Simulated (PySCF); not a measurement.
Isomers of [C8H16OP]+ (charge +1), from PySCF, PBE0-D3(BJ)/def2-SVP geometry optimisation, gas phase. One conformer each, no zero-point energy, no frequencies.

**Question.** Which is lowest in electronic energy at this level?
A. `[CH3:1][CH2:2][CH2:3][PH+:4]1[CH2:5][CH2:6][C:7](=[O:8])[CH2:9][CH2:10]1` (charge +1) with C1–C2–C3–P4 -178°, C2–C3–P4–C5 -58°, C3–P4–C5–C6 -171°, P4–C5–C6–C7 53°, C5–C6–C7–O8 122°, C6–C7–C9–C10 59°: A = 2868, B = 524.8, C = 476.5 MHz, dipole 4.90 D
B. `[CH3:1][CH2:2][P+:3]1([CH3:4])[CH2:5][CH2:6][C:7](=[O:8])[CH2:9][CH2:10]1` (charge +1) with C1–C2–P3–C4 -177°, C2–P3–C5–C6 177°, P3–C5–C6–C7 -40°, C5–C6–C7–O8 157°, C6–C7–C9–C10 68°: A = 1935, B = 774.8, C = 736.3 MHz, dipole 5.72 D
C. `[CH2:1]=[C:2]([CH3:3])[P+:4]1([CH3:5])[CH2:6][CH2:7][O:8][CH2:9][CH2:10]1` (charge +1) with C1–C2–P4–C5 -153°, C2–P4–C6–C7 97°, P4–C6–C7–O8 -37°, C6–C7–O8–C9 85°, C7–O8–C9–C10 -47°: A = 1605, B = 989.1, C = 860.3 MHz, dipole 3.21 D

**Answer.** B. That is `CC[P+]1(C)CCC(=O)CC1`, 12.1 kcal/mol below the next.

```json
{"SMILES": "CC[P+]1(C)CCC(=O)CC1", "mapped SMILES": "[CH3:1][CH2:2][P+:3]1([CH3:4])[CH2:5][CH2:6][C:7](=[O:8])[CH2:9][CH2:10]1", "E (Eh)": "-729.90639", "relative (kcal/mol)": "0.0", "relative (kJ/mol)": "0.0", "dipole about centre of mass (D)": "5.72"}
{"SMILES": "CCC[PH+]1CCC(=O)CC1", "mapped SMILES": "[CH3:1][CH2:2][CH2:3][PH+:4]1[CH2:5][CH2:6][C:7](=[O:8])[CH2:9][CH2:10]1", "E (Eh)": "-729.88712", "relative (kcal/mol)": "12.1", "relative (kJ/mol)": "50.6", "dipole about centre of mass (D)": "4.90"}
{"SMILES": "C=C(C)[P+]1(C)CCOCC1", "mapped SMILES": "[CH2:1]=[C:2]([CH3:3])[P+:4]1([CH3:5])[CH2:6][CH2:7][O:8][CH2:9][CH2:10]1", "E (Eh)": "-729.86707", "relative (kcal/mol)": "24.7", "relative (kJ/mol)": "103.2", "dipole about centre of mass (D)": "3.21"}
```

Run times: 3 timed runs behind this (PBE0-D3(BJ)/def2-SVP geometry optimisation; inputs of 26 atoms) took 4.7 to 8.3 min of wall time each, on one thread of Arm Neoverse V1 or Arm Neoverse V2. The hosts were shared with other jobs.
